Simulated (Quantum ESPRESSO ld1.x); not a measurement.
Problem. The mean radii <r> (bohr) of the occupied orbitals of an atom or ion are listed with their occupations. Calculated with ld1.x of Quantum ESPRESSO 7.5: Dirac Kohn-Sham, LDA (Slater exchange, Perdew-Zunger correlation), spin-unpolarised, spherical densities, point nucleus.

| orbital | occ. | <r> |
|---|---|---|
| 1s1/2 | 2 | 0.01343 |
| 2s1/2 | 2 | 0.05558 |
| 2p1/2 | 2 | 0.04495 |
| 2p3/2 | 4 | 0.05532 |
| 3s1/2 | 2 | 0.1448 |
| 3p1/2 | 2 | 0.1360 |
| 3p3/2 | 4 | 0.1546 |
| 3d3/2 | 4 | 0.1332 |
| 3d5/2 | 6 | 0.1387 |
| 4s1/2 | 2 | 0.3145 |
| 4p1/2 | 2 | 0.3127 |
| 4p3/2 | 4 | 0.3496 |
| 4d3/2 | 4 | 0.3458 |
| 4d5/2 | 6 | 0.3568 |
| 4f5/2 | 6 | 0.3449 |
| 4f7/2 | 8 | 0.3503 |
| 5s1/2 | 2 | 0.6529 |
| 5p1/2 | 2 | 0.6784 |
| 5p3/2 | 4 | 0.7581 |
| 5d3/2 | 4 | 0.8465 |
| 5d5/2 | 6 | 0.8747 |
| 6s1/2 | 2 | 1.438 |
| 6p1/2 | 2 | 1.607 |
| 6p3/2 | 4 | 1.850 |
| 5f5/2 | 1.71429 | 1.381 |
| 5f7/2 | 2.28571 | 1.426 |
| 7s1/2 | 1 | 3.672 |
| 6d3/2 | 0.4 | 2.831 |
| 6d5/2 | 0.6 | 2.976 |

Name the element and its charge. Open shells, if any, are shared by 2j + 1.

Solution. Z = 93, neptunium, charge +1: Np+ in [Rn] 5f4 6d1 7s1. The 1s radius gives Z: for a bare nucleus <r> = (2 gamma + 1)/(2Z) with gamma = sqrt(1 - (Z/c)^2), 0.01327 bohr for Z = 93, and screening makes it slightly larger (0.01343 here). The occupations add up to 92, and the charge is Z minus that.

Timing: the calculation behind this took 1.5 s on one thread (processor not recorded).
